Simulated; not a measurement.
# Which is lower?

The two ends of one reaction step of CH₆FSSi (charge -1), singlet (PBE0-D4/def2-TZVPD).

A:

```
10
angstrom
F -0.5631 -2.0627 -1.0427
C -0.6828 -0.8802 -0.2736
Si 0.7901 0.3238 -0.4530
S -0.6860 1.7215 1.2842
H -0.8007 -1.1809 0.7704
H -1.6085 -0.3833 -0.5733
H 0.6067 1.5821 -1.2357
H 1.8204 0.3566 0.6256
H 1.5784 -0.4851 -1.5020
H -0.4547 1.0082 2.4002
```

B:

F1  (-0.031, -1.213, -1.789)
C2  (-0.905, -0.314, 0.421)
Si3  (0.655, -0.041, -0.708)
S4  (-0.984, 0.646, 1.942)
H5  (-0.938, -1.380, 0.660)
H6  (-1.781, -0.097, -0.195)
H7  (0.650, 0.994, -1.811)
H8  (1.238, 1.032, 0.326)
H9  (1.892, -0.896, -0.551)
H10  (0.204, 1.270, 1.705)
(Å)

Computed with an electronic-structure code (basis: def2-TZVPPD); correlated methods freeze the cores. B3LYP uses VWN-RPA correlation.

Problem. Which structure is lower at CCSD(T), and by how much? (Judge from chemistry; the value comes from the calculation.)

Solution. Computed: B, by 1.126 eV (electronic energy, against the other). By their contacts, A is a complex of CH₅FSi ([F][CH2][SiH3]) + HS, total charge -1 and B is CH₆FSSi ([F][SiH3][CH2][SH]), total charge -1.

All methods give the same order:

```json
{"method": "SPW92", "E(B) − E(A) (eV)": "-1.265"}
{"method": "PBE-D4", "E(B) − E(A) (eV)": "-1.107"}
{"method": "BLYP-D4", "E(B) − E(A) (eV)": "-1.034"}
{"method": "r2SCAN-D4", "E(B) − E(A) (eV)": "-1.146"}
{"method": "B97M-V", "E(B) − E(A) (eV)": "-1.172"}
{"method": "PBE0-D4", "E(B) − E(A) (eV)": "-1.119"}
{"method": "B3LYP-D4", "E(B) − E(A) (eV)": "-1.059"}
{"method": "r2SCAN0-D4", "E(B) − E(A) (eV)": "-1.148"}
{"method": "BHLYP-D4", "E(B) − E(A) (eV)": "-1.061"}
{"method": "CAM-B3LYP-D4", "E(B) − E(A) (eV)": "-1.112"}
{"method": "wB97X-V", "E(B) − E(A) (eV)": "-1.109"}
{"method": "wB97M-V", "E(B) − E(A) (eV)": "-1.107"}
{"method": "B2PLYP", "E(B) − E(A) (eV)": "-1.114"}
{"method": "PBE-QIDH", "E(B) − E(A) (eV)": "-1.178"}
{"method": "RPA on PBE", "E(B) − E(A) (eV)": "-1.065"}
{"method": "HF", "E(B) − E(A) (eV)": "-0.866"}
{"method": "MP2", "E(B) − E(A) (eV)": "-1.230"}
{"method": "CCSD", "E(B) − E(A) (eV)": "-1.100"}
{"method": "CCSD(T)", "E(B) − E(A) (eV)": "-1.126"}
```

No T1 diagnostic of these runs exceeds 0.013.

Labels in which every atom is bracketed show which atoms are joined, not bond orders.

For scale, one of the runs: CCSD(T)/def2-TZVPPD, 278 basis functions, launched by `dft run in.yaml --threads 8 --pin off --events-out ev --progress --plain --max-ram 19148MiB`. The run took 25 s on 8 CPU threads of an Intel Xeon 6975P-C (shared host), with 8 GiB of host memory at its peak.
